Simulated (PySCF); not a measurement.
Method: PBE0-D3(BJ)/def2-TZVP in PySCF. All species are isolated molecules in the gas phase. One relaxed conformer stands for a flexible species; it need not be the lowest. 

Reference species (SMILES): `C=CCN` (neutral, multiplicity 1).

- HOMO = -7.05 eV

Changed species: `[H]/N=C\CC` (C–C–C–N torsion 122°).

### Question
Predict the effect on the HOMO.

### Answer
the HOMO drops by 0.41 eV, to -7.46 eV.
